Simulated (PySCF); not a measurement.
Ionisation energy of At⁷¹⁺ by level of theory

At⁷¹⁺ [Ne] 3s2 3p2 [3p1/2^2, M_J = 0] → At⁷²⁺ [Ne] 3s2 3p1 [3p1/2^1, M_J = 1/2], as a difference of total energies. Computed with PySCF 2.14 in an uncontracted even-tempered set (17 s from 26 bohr⁻², ratio 2.4; 14 p from 34 bohr⁻², ratio 2.4; 4 d from 110 bohr⁻², ratio 2.6; 4 f from 170 bohr⁻², ratio 2.6), with the two-component X2C-1e Hamiltonian. Correlated levels: 1s2 frozen; the 44 highest virtual spinors dropped. "Screened" scales the spin-orbit matrix elements by Boettger's factors to mimic the two-electron term; Breit and QED terms are absent.

```
                    method  ionisation energy (eV)
           GHF (spin-free)                  8844.1
          GMP2 (spin-free)                  8845.1
 GHF (screened spin-orbit)                  9338.8
GMP2 (screened spin-orbit)                  9340.7
```

Breit and QED terms and the two-electron picture change are absent.

The spin-free rows relax to the high-spin LS determinant and lack the spin-orbit shift.

The labels give the starting determinants; with spin-orbit coupling the two ends relaxed to ⟨J²⟩ = 0.00, ⟨L²⟩ = 1.37, ⟨S²⟩ = 1.37 and ⟨J²⟩ = 0.75, ⟨L²⟩ = 2.05, ⟨S²⟩ = 0.80.

For comparison: 9330 ± 60 eV (theoretical estimate listed by NIST; NIST Atomic Spectra Database, ionization energies).
